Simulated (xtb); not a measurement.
C$_{3}$H$_{8}$N, charge -1, singlet, geometry from GFN2-xTB (a state made from the parent by changing its charge); GFN1-xTB in xtb 6.7.1.

Input for xtb:
```
$ xtb mol.xyz --gfn 1 --chrg -1 --json

# file mol.xyz
12

C      1.49656741     0.65737839     0.26214339
C      0.61023870    -0.58556102    -0.14877803
N     -0.64451027    -0.33232334    -0.69933552
C     -1.56765804     0.11016629     0.25612511
H      2.47787477     0.33959741     0.62663103
H      1.62968732     1.30947445    -0.59978361
H      0.99771043     1.22067626     1.04843187
H      1.20936784    -1.15145308    -0.88689697
H      0.58127136    -1.22689797     0.80281889
H     -1.41794612     1.16460312     0.67191495
H     -1.62321626    -0.53509755     1.19684204
H     -2.57806597     0.11345894    -0.18155247
```

Question: Predict the main parts of the log of this xtb run.

Answer: 
```
   ID    Z sym.   atoms
    1    6 C      1, 2, 4
    2    7 N      3
    3    1 H      5-12

           -------------------------------------------------
          |                Calculation Setup                |
           -------------------------------------------------

           -------------------------------------------------
          |                 G F N 1 - x T B                 |
           -------------------------------------------------

          ...................................................
          :                      SETUP                      :
          :.................................................:
          :  # basis functions                  32          :
          :  # atomic orbitals                  32          :
          :  # shells                           24          :
          :  # electrons                        26          :
          :  # halogen bonds                     0          :
          :  max. iterations                   250          :
          :  Hamiltonian                  GFN1-xTB          :
          :  restarted?                      false          :
          :  GBSA solvation                  false          :
          :  PC potential                    false          :
          :  electronic temp.          300.0000000     K    :
          :  accuracy                    1.0000000          :
          :  -> integral cutoff          0.2500000E+02      :
          :  -> integral neglect         0.1000000E-07      :
          :  -> SCF convergence          0.1000000E-05 Eh   :
          :  -> wf. convergence          0.2000000E-04 e    :
          :  Broyden damping             0.4000000          :
          :  net charge                         -1          :
          :  unpaired electrons                  0          :
          ...................................................

 iter      E             dE          RMSdq      gap      omega  full diag
   1    -14.0914921 -0.140915E+02  0.784E+00    4.77       0.0  T
   2    -14.1333391 -0.418469E-01  0.463E+00    3.85       1.0  T
   3    -14.1342771 -0.938081E-03  0.963E-01    3.41       1.0  T
   4    -14.1356369 -0.135975E-02  0.104E-01    3.60       1.0  T
   5    -14.1357074 -0.705097E-04  0.206E-02    3.56       1.4  T
   6    -14.1357099 -0.247384E-05  0.176E-03    3.57      16.4  T
   7    -14.1357099 -0.115045E-07  0.106E-03    3.57      27.2  T
   8    -14.1357099 -0.649647E-08  0.674E-05    3.57     428.5  T
   9    -14.1357099 -0.188649E-10  0.359E-05    3.57     804.2  T

   *** convergence criteria satisfied after 9 iterations ***

         :::::::::::::::::::::::::::::::::::::::::::::::::::::
         ::                     SUMMARY                     ::
         :::::::::::::::::::::::::::::::::::::::::::::::::::::
         :: total energy             -13.987133594129 Eh    ::
         :: gradient norm              0.054002252382 Eh/a0 ::
         :: HOMO-LUMO gap              3.574890957672 eV    ::
         ::.................................................::
         :: SCC energy               -14.135709888555 Eh    ::
         :: -> electrostatic           0.165717742181 Eh    ::
         :: repulsion energy           0.151821834794 Eh    ::
         :: dispersion energy         -0.003245540368 Eh    ::
         :: halogen bond corr.         0.000000000000 Eh    ::
         :: add. restraining           0.000000000000 Eh    ::
         :: total charge              -1.000000000000 e     ::
         :::::::::::::::::::::::::::::::::::::::::::::::::::::

           -------------------------------------------------
          |                Property Printout                |
           -------------------------------------------------

    * Orbital Energies and Occupations

         #    Occupation            Energy/Eh            Energy/eV
      -------------------------------------------------------------
         1        2.0000           -0.4561603             -12.4128
         2        2.0000           -0.4340250             -11.8104
         3        2.0000           -0.3908343             -10.6351
         4        2.0000           -0.3659981              -9.9593
         5        2.0000           -0.3365830              -9.1589
         6        2.0000           -0.3301198              -8.9830
         7        2.0000           -0.2957603              -8.0480
         8        2.0000           -0.2888773              -7.8608
         9        2.0000           -0.2826543              -7.6914
        10        2.0000           -0.2651179              -7.2142
        11        2.0000           -0.2277301              -6.1969
        12        2.0000           -0.1297177              -3.5298
        13        2.0000           -0.0703975              -1.9156 (HOMO)
        14                          0.0609773               1.6593 (LUMO)
        15                          0.0878167               2.3896
        16                          0.1067998               2.9062
        17                          0.1237828               3.3683
        18                          0.1256699               3.4197
        19                          0.1465121               3.9868
        20                          0.1634557               4.4479
        21                          0.1745081               4.7486
        22                          0.2783462               7.5742
        23                          0.3765173              10.2456
        24                          0.4078033              11.0969
       ...                                ...                  ...
        32                          0.6443950              17.5349
      -------------------------------------------------------------
                  HL-Gap            0.1313748 Eh            3.5749 eV
             Fermi-level           -0.0047101 Eh           -0.1282 eV

  Mulliken/CM5 charges         n(s)   n(p)   n(d)
     1C    -0.11934 -0.26607   1.015  3.104  0.000
     2C     0.15982  0.12704   0.993  2.847  0.000
     3N    -0.74518 -0.94475   1.529  4.216  0.000
     4C     0.12970  0.06172   0.968  2.902  0.000
     5H    -0.03793  0.01273   1.038  0.000  0.000
     6H    -0.01406  0.03919   1.014  0.000  0.000
     7H    -0.00628  0.04719   1.006  0.000  0.000
     8H    -0.06292  0.00108   1.063  0.000  0.000
     9H    -0.07385 -0.01658   1.074  0.000  0.000
    10H    -0.08281 -0.02946   1.083  0.000  0.000
    11H    -0.07869 -0.02433   1.079  0.000  0.000
    12H    -0.06846 -0.00775   1.068  0.000  0.000

Wiberg/Mayer (AO) data.
largest (>0.10) Wiberg bond orders for each atom

 ---------------------------------------------------------------------------
     #   Z sym  total        # sym  WBO       # sym  WBO       # sym  WBO
 ---------------------------------------------------------------------------
     1   6 C    3.975 --     5 H    0.991     6 H    0.989     7 H    0.989
                             2 C    0.935
     2   6 C    3.985 --     3 N    1.097     8 H    0.976     9 H    0.947
                             1 C    0.935
     3   7 N    2.446 --     2 C    1.097     4 C    1.065
     4   6 C    3.990 --     3 N    1.065    12 H    0.984    10 H    0.957
                            11 H    0.955
     5   1 H    1.018 --     1 C    0.991
     6   1 H    1.029 --     1 C    0.989
     7   1 H    1.019 --     1 C    0.989
     8   1 H    1.045 --     2 C    0.976
     9   1 H    1.011 --     2 C    0.947
    10   1 H    1.026 --     4 C    0.957
    11   1 H    1.015 --     4 C    0.955
    12   1 H    1.049 --     4 C    0.984
 ---------------------------------------------------------------------------

Topologies differ in total number of bonds
Writing topology from bond orders to xtbtopo.mol

 dipole moment from electron density (au)
     X       Y       Z
   0.9388   0.4639   1.2458  total (Debye):    4.137

           -------------------------------------------------
          | TOTAL ENERGY              -13.987133594129 Eh   |
          | GRADIENT NORM               0.054002252382 Eh/α |
          | HOMO-LUMO GAP               3.574890957672 eV   |
           -------------------------------------------------

normal termination of xtb
```
